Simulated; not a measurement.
Total energies of MoO2(OiPr)2 (C₆H₁₄MoO₄) from the program at PBE0-D4/def2-TZVP, gas phase (1 Eh = 27.2114 eV = 2625.5 kJ/mol). The reference geometry is relaxed at PBE-D4/def2-SVP.

```tsv
state	geometry	energy (Eh)
charge 0 singlet	reference	-605.95788
charge 1 doublet	reference	-605.58671
charge -1 doublet	reference	-605.96994
free Mo atom (septet)	–	-68.10433
free O atom (triplet)	–	-75.01860
free C atom (triplet)	–	-37.80537
free H atom (doublet)	–	-0.50104
```

In the def2 sets Mo takes a core potential; there is no spin–orbit coupling.

Question: Work out the vertical ionisation energy to the doublet.

Answer: E(charge 1 doublet) − E(charge 0 singlet) = -605.58671 − (-605.95788) = 0.37117 Eh = 10.10 eV. For comparison, −ε of the highest occupied level is 8.48 eV at this level, 1.62 eV less.

Question: Work out the vertical electron affinity, to the doublet.

Answer: E(charge 0 singlet) − E(charge -1 doublet) = -605.95788 − (-605.96994) = 0.01206 Eh = 0.33 eV. The basis lacks diffuse functions, which makes affinities too small.

Question: Give the fundamental gap IE − EA, the Mulliken electronegativity (IE + EA)/2 and the hardness (IE − EA)/2.

Answer: From the values in Eh: IE − EA = 0.37117 − 0.01206 = 0.35911 Eh = 9.77 eV; (IE + EA)/2 = 5.21 eV; (IE − EA)/2 = 4.89 eV. The HOMO–LUMO gap of the same run is 6.49 eV, 3.28 eV smaller than the fundamental gap.

Question: What is the binding energy per atom against free atoms?

Answer: Atoms: 1 × (-68.10433) + 4 × (-75.01860) + 6 × (-37.80537) + 14 × (-0.50104) = -602.02551 Eh. Binding: -602.02551 − (-605.95788) = 3.93237 Eh = 107.01 eV, or 4.28 eV for each of 25 atoms (no zero-point energy, no counterpoise term).

At PBE0-D4/def2-TZVP the highest occupied level of the charge -1 doublet lies above zero (up to 1.45 eV). Energy differences disagree on whether the electron is bound (positive means bound): 0.33 eV (vertical, to the charge 0 singlet, at PBE0-D4/def2-TZVP), but -0.12 eV at PBE-D4/def2-TZVP.

Cost: 3 timed runs behind this (PBE0-D4/def2-TZVP single point; inputs of 25 atoms) took 27 s to 1.9 min of wall time each, on 4 threads of Arm Neoverse V2. Launch command: `dft run in.yaml --threads 4 --pin off --events-out ev --progress --plain --max-ram 6963MiB`. The hosts were shared, so the times are rough. The program was a development build.
